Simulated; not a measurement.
The nuclear charge of the radium ion Ra+ is varied continuously with 87 electrons held in [Rn] 7s1. Method: Dirac Kohn-Sham, PBE, spin-unpolarised, spherical densities, point nucleus; computed with a radial shooting solver on a logarithmic mesh with Libxc functionals. By the Hellmann-Feynman theorem dE/dZ = E(electron-nucleus)/Z, the electronic potential at the nucleus.

| Z | E (hartree) | E(electron-nucleus)/Z (hartree) | HOMO | e(HOMO) (eV) | <r> HOMO (bohr) |
|---|---|---|---|---|---|
| 87.5 | -24687.6666 | -721.314 | 7s1/2 | -4.726 | 4.774 |
| 87.75 | -24868.4323 | -724.813 | 7s1/2 | -6.165 | 4.518 |
| 88 | -25050.0739 | -728.322 | 7s1/2 | -7.697 | 4.307 |
| 88.25 | -25232.5943 | -731.843 | 7s1/2 | -9.315 | 4.127 |
| 88.5 | -25415.9963 | -735.375 | 7s1/2 | -11.014 | 3.970 |
| 88.75 | -25600.2828 | -738.919 | 7s1/2 | -12.791 | 3.832 |
| 89 | -25785.4568 | -742.475 | 7s1/2 | -14.640 | 3.708 |

The central difference of E at Z = 88 is -728.324 hartree, to compare with the third column; the second derivative is -14.1 hartree.

Cost: 7 timed runs behind this took 0.25 to 0.27 s of wall time each (median 0.26 s), on one thread (processor not recorded).
